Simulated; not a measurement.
Reactions of CH4ClFOSi, SMILES `O[SiH](F)CCl`.

Gas-phase electronic energies from the program, PBE0-D4/def2-TZVP geometries. CCSD(T)/CBS adds triple-zeta CCSD(T) − MP2 to the extrapolated MP2 energy (def2 sets, frozen cores). This one scheme is used for every species, atoms too. DFT in def2-TZVPP. No spin–orbit coupling; open shells (•) take unrestricted orbitals. Spin–orbit coupling would lower the free atoms: a little for C, Cl, F, O, Si. One conformer a species, not always the lowest.

| reaction | ωB97M-V (kJ/mol) | PBE-D4 (kJ/mol) | CCSD/CBS(def2) (kJ/mol) | CCSD(T)/CBS(def2) (kJ/mol) |
| --- | --- | --- | --- | --- |
| `O[SiH](F)CCl` → `CCl` + `O[Si]F` | 126 | 126 | 137 | 138 |
| `O[SiH](F)CCl` + `O[SiH](O)O` → `O[SiH](O)O[SiH](O)F` + `CCl` | -139 | -126 | -144 | -141 |
| `O[SiH](F)CCl` + NH₃ → `N[SiH](F)CCl` + H₂O | 46 | 43 | 44 | 44 |
| `O[SiH](F)CCl` + `CC(F)F` → `CC(F)(F)CCl` + `O[SiH2]F` | 25 | 29 | 24 | 23 |
| `O[SiH](F)CCl` → `[CH2][SiH](O)F`• + Cl• | 353 | 360 | 335 | 350 |
| `O[SiH](F)CCl` + `C=C[SiH2]O` → `O[SiH2]/C=C\[SiH](O)F` + `CCl` | -16 | -20 | -13 | -15 |
| `O[SiH](F)CCl` + H–F → `FCCl` + `O[SiH2]F` | 81 | 78 | 88 | 90 |
| `O[SiH](F)CCl` → C• + Cl• + F• + 4 H• + O• + Si• | 3388 | 3419 | 3341 | 3392 |
| `O[SiH](F)CCl` + H₂O → `O[SiH](O)CCl` + H–F | 45 | 44 | 45 | 44 |
| `O[SiH](F)CCl` + CH₄ → `C[SiH](F)CCl` + H₂O | 112 | 104 | 111 | 109 |

Largest T1 diagnostic: 0.015, for `O[Si]F`.

Wall-clock times of runs on species here (2 to 14 atoms): PBE-D4/def2-TZVPP single point (19 runs), 0.2 to 9.5 s each on 2 to 4 threads, plus one NVIDIA H100 GPU for 2 of the runs; PBE0-D4/def2-TZVP vibrational analysis (13 runs), 0.8 s to 4 min each on 2 to 4 threads. They ran on various AMD EPYC, Arm Neoverse and Intel Xeon processors (where recorded). Some hosts and some GPUs were shared, so the times are rough. The program was a development build.
